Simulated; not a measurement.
The hafnium ion Hf4+, configuration [Kr] 4d10 4f14 5s2 5p5.5 6p0.5 (fractional occupations, a model configuration). All-electron calculation, Dirac Kohn-Sham, PBEsol, spin-unpolarised, spherical densities, point nucleus; open shells fill j = l - 1/2 first. Program: a radial shooting solver on a logarithmic mesh with Libxc functionals.

Spin-orbit splittings of the eigenvalues, e(l+1/2) - e(l-1/2), with zeta = 2 splitting/(2l+1) and mean radii in bohr:

| shell | occ. | splitting (eV) | zeta (eV) | <r> j=l-1/2 | <r> j=l+1/2 |
|---|---|---|---|---|---|
| 2p | 6 | 1191 | 794.2 | 0.06613 | 0.07386 |
| 3p | 6 | 255.3 | 170.2 | 0.1981 | 0.2125 |
| 3d | 10 | 55.70 | 22.28 | 0.1863 | 0.1908 |
| 4p | 6 | 58.47 | 38.98 | 0.4747 | 0.5078 |
| 4d | 10 | 10.70 | 4.281 | 0.5288 | 0.5403 |
| 4f | 14 | 1.761 | 0.5032 | 0.6607 | 0.6717 |
| 5p | 5.5 | 8.383 | 5.589 | 1.230 | 1.321 |
| 5d | 0 | 0.8803 | 0.3521 | 1.747 | 1.783 |
| 6p | 0.5 | 1.605 | 1.070 | 2.919 | 3.077 |

Run time: the run behind this needed 0.26 s on one thread (processor not recorded).
